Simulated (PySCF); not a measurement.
## Correlation energy of Ge (germanium, neutral)

[Ar] 3d10 4s1 4p3, high-spin 5S determinant (an excited configuration). Calculation: PySCF 2.14, in ANO-RCC-VTZP (6s5p3d1f, 43 functions); scalar relativity by spin-free X2C-1e. Frozen: [Ne]; 22 electrons correlated.

| level | correlation energy (mhartree) |
| --- | --- |
| CCSD | -549.11 |
| (T) | -4.81 |
| CCSD(T) | -553.92 |

Diagnostics: T1 = 0.0064, D1 = 0.0129, largest double amplitude 0.050.

Cost of the coupled-cluster step: roughly 5 core-seconds, for 22 correlated electrons.
